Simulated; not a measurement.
The numbers below are computed, except where a source is named.
Es3+, 96 electrons, occupied as [Rn] 5f10. Level of theory: scalar-relativistic Kohn-Sham, BLYP, spin-polarised, spherical densities, finite nucleus; open shells are filled with parallel spins first (spin-orbit coupling, left out, can overturn this in heavy ions); Fermi nuclear charge, rms radius 5.85 fm (estimated from 0.836 A^(1/3) + 0.57 fm) (a radial shooting solver on a logarithmic mesh with Libxc functionals).

Radial electron density D(r) = 4 pi r^2 rho(r):

| r (bohr) | D(r) (e/bohr) | spin D(r) |
|---|---|---|
| 0.002412 | 83.67 | -0.0000850 |
| 0.002808 | 95.30 | -0.0000944 |
| 0.003295 | 107.7 | -0.000103 |
| 0.003836 | 119.2 | -0.000111 |
| 0.004502 | 130.0 | -0.000116 |
| 0.005241 | 138.5 | -0.000118 |
| 0.006151 | 144.5 | -0.000118 |
| 0.00716 | 146.8 | -0.000118 |
| 0.008403 | 145.5 | -0.000121 |
| 0.009782 | 141.2 | -0.000133 |
| 0.01148 | 134.8 | -0.000166 |
| 0.01336 | 129.5 | -0.000229 |
| 0.01556 | 127.5 | -0.000337 |
| 0.01826 | 131.8 | -0.000515 |
| 0.02125 | 143.4 | -0.000755 |
| 0.02494 | 161.9 | -0.00108 |
| 0.02904 | 181.1 | -0.00142 |
| 0.03407 | 195.9 | -0.00168 |
| 0.03967 | 198.6 | -0.00146 |
| 0.04655 | 188.1 | 0.000327 |
| 0.05419 | 171.3 | 0.00591 |
| 0.0636 | 158.6 | 0.0214 |
| 0.07404 | 161.1 | 0.0551 |
| 0.08688 | 177.7 | 0.127 |
| 0.1011 | 192.7 | 0.248 |
| 0.1187 | 189.3 | 0.448 |
| 0.1382 | 164.6 | 0.701 |
| 0.1622 | 134.5 | 0.983 |
| 0.1888 | 124.0 | 1.17 |
| 0.2215 | 134.8 | 1.17 |
| 0.2579 | 144.7 | 0.892 |
| 0.3026 | 131.6 | 0.411 |
| 0.3523 | 99.31 | 0.0333 |
| 0.4102 | 68.18 | 0.0710 |
| 0.4813 | 52.60 | 0.792 |
| 0.5603 | 50.33 | 2.02 |
| 0.6576 | 48.03 | 3.41 |
| 0.7655 | 40.61 | 4.28 |
| 0.8983 | 30.64 | 4.39 |
| 1.046 | 22.96 | 3.82 |
| 1.227 | 17.22 | 2.84 |
| 1.429 | 12.71 | 1.85 |
| 1.677 | 8.304 | 1.01 |
| 1.952 | 4.775 | 0.486 |
| 2.291 | 2.209 | 0.187 |
| 2.667 | 0.8688 | 0.0628 |
| 3.129 | 0.2573 | 0.0163 |
| 3.643 | 0.06280 | 0.00368 |
| 4.275 | 0.01039 | 0.000598 |
| 4.977 | 0.001365 | 0.0000781 |
| 5.84 | 0.0001132 | 0.00000567 |

D(r) has 4 maxima, at r = 0.00733, 0.0381, 0.108, 0.260 bohr, and minima at 0.0153, 0.0673, 0.187 bohr, inside which lie 1.82, 10.76, 30.28 electrons.

The calculation behind this took 0.48 s on one thread (processor not recorded).
